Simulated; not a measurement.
`C[S][Sn][S]C` + `C[CH2][AlH][CH3]` → `C[CH2][AlH][CH2]C` + `C[S][Sn][SH]`  (formal exchange of groups at a C–S bond)

Computed with an electronic-structure code on PBE0-D4/def2-TZVP structures; ΔE is electronic, products minus reactants. CCSD(T)/CBS adds triple-zeta CCSD(T) − MP2 to the extrapolated MP2 energy (def2 sets, frozen cores). def2 core potentials past Kr. For Sn outer-core shells are correlated without core-valence functions, which leaves a few kJ/mol of doubt a bond. One conformer a species, not always the lowest.

```
            species  CCSD(T)/CBS(def2) energy (Eh)
     `C[S][Sn][S]C`                    -1089.35645
 `C[CH2][AlH][CH3]`                     -361.58986
`C[CH2][AlH][CH2]C`                     -400.84332
     `C[S][Sn][SH]`                    -1050.10903
```

(1) Work out ΔE.

Largest T1 diagnostic among the species: 0.016.

## Answers

(1) ΔE = (-400.84332) + (-1050.10903) − (-1089.35645) − (-361.58986) = -0.00604 Eh = -3.8 kcal/mol.

In def2-TZVPP, CCSD(T) changes the Hartree–Fock value by +1.5 kcal/mol (the triples alone add +0.6 kcal/mol) and MP2 changes it by +2.0 kcal/mol. The D4 term adds +0.8 kcal/mol with B3LYP and +0.5 kcal/mol with PBE0; it sums over pairs of atoms, weighted by their polarisabilities, and B3LYP, whose exchange is more repulsive, gets the larger term.

B3LYP here is the variant with VWN-RPA as its local correlation; programs differ in this.

Wall times of runs on species here: PBE0-D4/def2-TZVP vibrational analysis (3 runs), 2 to 5 min each. They ran on 2 to 4 threads of various AMD EPYC, Arm Neoverse and Intel Xeon processors, plus one NVIDIA H100 GPU for one of the runs. Shared hosts and GPUs; development build.
